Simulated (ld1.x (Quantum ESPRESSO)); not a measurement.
# How hard is this rubidium TM potential?

```
Element                 : rubidium (Rb)
Generator               : ld1.x (Quantum ESPRESSO) 7.5
Type                    : norm-conserving Troullier–Martins (Kleinman–Bylander form)
Functional              : PBEsol
Relativity              : scalar-relativistic
Frozen core             : [Ar] 3d10
Valence charge          : 9
Reference configuration : 4s2 4p6 4d1 5s0 5p0
Partial waves           : 4s (bound): rc 1.45 bohr; 4p (bound): rc 2.80 bohr; 4d (bound): rc 4.20 bohr
Local potential         : all-electron potential smoothed inside 1.70 bohr (lloc = -2)
Core correction         : none
```

The pseudo-atom Hamiltonian at the reference potential is diagonalised in spherical Bessel functions j_l(qr) that vanish at 20 bohr, with q² up to the cutoff. All-electron valence levels (Ry): 4s -2.4410, 5s -0.2061, 4p -1.2698, 5p -0.0968, 4d -0.0460.

**Question.** How do the lowest levels (Ry) of each channel move with the cutoff, and are there ghosts?

**Answer.**

```json
{"cutoff (Ry)": "8", "s #1": "-2.0698", "s #2": "-0.1746", "p #1": "-1.2174", "p #2": "-0.0941", "p #3": "0.0183", "d #1": "-0.0444", "d #2": "0.0287", "d #3": "0.1406", "f #1": "0.0373", "f #2": "0.1588", "Σ f·Δε (mRy)": "1056.6"}
{"cutoff (Ry)": "15", "s #1": "-2.3177", "s #2": "-0.1937", "p #1": "-1.2694", "p #2": "-0.0966", "p #3": "0.0158", "d #1": "-0.1279", "d #2": "-0.0447", "d #3": "0.0284", "f #1": "0.0373", "f #2": "0.1588", "Σ f·Δε (mRy)": "248.9"}
{"cutoff (Ry)": "21", "s #1": "-2.4112", "s #2": "-0.2022", "p #1": "-1.2696", "p #2": "-0.0966", "p #3": "0.0157", "d #1": "-0.9217", "d #2": "-0.0447", "d #3": "0.0284", "f #1": "0.0373", "f #2": "0.1588", "Σ f·Δε (mRy)": "60.4"}
{"cutoff (Ry)": "35", "s #1": "-2.4266", "s #2": "-0.2038", "p #1": "-1.2698", "p #2": "-0.0966", "p #3": "0.0157", "d #1": "-0.9595", "d #2": "-0.0447", "d #3": "0.0284", "f #1": "0.0373", "f #2": "0.1588", "Σ f·Δε (mRy)": "29.0"}
{"cutoff (Ry)": "50", "s #1": "-2.4356", "s #2": "-0.2046", "p #1": "-1.2698", "p #2": "-0.0966", "p #3": "0.0157", "d #1": "-0.9648", "d #2": "-0.0447", "d #3": "0.0284", "f #1": "0.0373", "f #2": "0.1588", "Σ f·Δε (mRy)": "10.8"}
{"cutoff (Ry)": "70", "s #1": "-2.4404", "s #2": "-0.2051", "p #1": "-1.2698", "p #2": "-0.0966", "p #3": "0.0157", "d #1": "-0.9648", "d #2": "-0.0447", "d #3": "0.0284", "f #1": "0.0373", "f #2": "0.1588", "Σ f·Δε (mRy)": "1.3"}
{"cutoff (Ry)": "90", "s #1": "-2.4405", "s #2": "-0.2051", "p #1": "-1.2698", "p #2": "-0.0966", "p #3": "0.0157", "d #1": "-0.9649", "d #2": "-0.0447", "d #3": "0.0284", "f #1": "0.0373", "f #2": "0.1588", "Σ f·Δε (mRy)": "1.0"}
{"cutoff (Ry)": "120", "s #1": "-2.4409", "s #2": "-0.2052", "p #1": "-1.2698", "p #2": "-0.0966", "p #3": "0.0157", "d #1": "-0.9649", "d #2": "-0.0447", "d #3": "0.0284", "f #1": "0.0373", "f #2": "0.1588", "Σ f·Δε (mRy)": "0.2"}
{"cutoff (Ry)": "400", "s #1": "-2.4410", "s #2": "-0.2052", "p #1": "-1.2698", "p #2": "-0.0966", "p #3": "0.0157", "d #1": "-0.9649", "d #2": "-0.0447", "d #3": "0.0284", "f #1": "0.0373", "f #2": "0.1588", "Σ f·Δε (mRy)": "0.0"}
```

Result: ghost state, extra bound levels that the all-electron valence spectrum of the same l lacks: d at -13.1 eV (a true bound ghost makes a file unfit for plane-wave use); 10 mRy is reached at 55 Ry and 1 mRy at 100 Ry.

The calculation behind this took 5.5 s of wall time on one thread (processor not recorded).
